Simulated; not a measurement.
A set of 12 reactions (group exchange), with CCSD(T)/CBS values in kJ/mol:

| reaction | ΔE |
| --- | --- |
| `B[CH2][GeH2][SeH]` + `CCl` → `Cl[CH2][GeH2][SeH]` + `BC` | 27.6 |
| `[OH][GeH2][GeH3]` + `FCCl` → `[F][GeH3]` + `[OH][GeH2][CH2]Cl` | -99.2 |
| `C=C(O)B(C)N` + `NC[SiH3]` → `CB(N)C[SiH3]` + `C=C(N)O` | -65.7 |
| `[NH2][AlH][OH]` + `CNCC=C=N` → `C[NH][Al]([NH2])[OH]` + `CC=C=N` | -137.4 |
| `FC(F)=[CH][GeH3]` + `CC(F)Br` → `C[CH]([GeH3])Br` + `FC=C(F)F` | 55.0 |
| `CC[SiH](Cl)O[SiH3]` + `BN` → `B[SiH](Cl)O[SiH3]` + `CCN` | 251.2 |
| `[CH3][AlH][SnH2][SiH3]` + `C=C(C)C` → `C=[C](C)[AlH][CH3]` + `[CH3][SnH2][SiH3]` | 35.9 |
| `C=C(F)[SiH2][SeH]` + `FCOCF` → `FCO[SiH2][SeH]` + `C=C(F)CF` | -117.9 |
| `CS[SiH2]BCl` + `C1CO1` → `ClBC1CO1` + `CS[SiH3]` | -31.1 |
| `C=C(S)[SiH2]Cl` + `O[Si](O)(O)Cl` → `O[Si](O)(Cl)[SiH2]Cl` + `C=C(O)S` | 191.5 |
| `C[CH](Cl)[ZnH]` + `CC=O` → `O=C[CH2][ZnH]` + `CCCl` | -28.3 |
| `[CH3][AlH][S][GeH3]` + `[F][InH2]` → `[F][InH][GeH3]` + `[CH3][AlH][SH]` | -9.3 |

Isolated molecules relaxed with PBE0-D4/def2-TZVP; ΔE leaves out vibrations. CBS: MP2 limit from def2 TZ/QZ plus the TZ coupled-cluster correction, frozen cores. This one scheme is used for every species. Functionals use def2-TZVPP. B3LYP here is the variant with VWN-RPA as its local correlation; programs differ in this. def2 core potentials past Kr. For Br, Ge, In, Se, Sn outer-core shells are correlated without core-valence functions, which leaves a few kJ/mol of doubt a bond. Scalar relativity is left out up to krypton. Each species was taken in one conformer, which may not be the lowest.

(1) Give the mean, mean absolute and largest difference (level minus CCSD(T)/CBS, kJ/mol) for: r2SCAN-D4, B3LYP-D4, ωB97X-V, ωB97M-V, B2PLYP, PBE, PBE0, B3LYP, HF/def2-TZVPP, SCS-MP2/def2-TZVPP, SCS-MP2/def2-QZVPP, HF/CBS(def2), MP2/CBS(def2), CCSD/CBS(def2). (An estimate is asked.)

The largest T1 diagnostic in the set is 0.016, for `O=C[CH2][ZnH]` (customary mark 0.02).

CCSD(T)/CBS is a level of theory with its own doubt, and the functionals carry their triple-zeta basis error, so these figures describe this set and don't rank the functionals.

Answers

(1) The calculation gave: 
```
             level  mean  mean absolute  largest
         r2SCAN-D4   0.3            5.7    -13.0
          B3LYP-D4  -0.1            3.6    -14.0
           ωB97X-V  -0.4            4.8    -15.3
           ωB97M-V   0.4            4.0      7.4
            B2PLYP  -0.8            2.9      6.5
               PBE  -0.1           10.6    -38.1
              PBE0  -0.3            8.1    -24.7
             B3LYP  -1.5            5.8    -15.9
     HF/def2-TZVPP  -1.9            6.9    -14.1
SCS-MP2/def2-TZVPP  -0.3            3.9     -9.3
SCS-MP2/def2-QZVPP  -0.8            4.0    -11.4
      HF/CBS(def2)  -2.3            7.2    -14.1
     MP2/CBS(def2)  -0.6            5.3     12.0
    CCSD/CBS(def2)  -0.7            1.5     -2.9
```

Wall-clock times of runs on species here (4 to 15 atoms): PBE0-D4/def2-TZVPP single point (48 runs), 0.6 to 6.5 s each on 2 to 4 threads, plus one NVIDIA H100 GPU for 2 of the runs; B97M-V/def2-TZVPP single point (33 runs), 1.8 to 15 s each on 2 to 4 threads, plus one NVIDIA H100 GPU for one of the runs; MP2/def2-QZVPP single point (36 runs), 3 to 46 s each on 2 to 4 threads, plus one NVIDIA H100 GPU for 3 of the runs; PBE0-D4/def2-TZVP vibrational analysis (33 runs), 9 s to 5.3 min each on 2 to 4 threads, plus one NVIDIA H100 GPU for one of the runs. They ran on various AMD EPYC, Arm Neoverse and Intel Xeon processors (where recorded). Some hosts and some GPUs were shared, so the times are rough. The program was a development build.
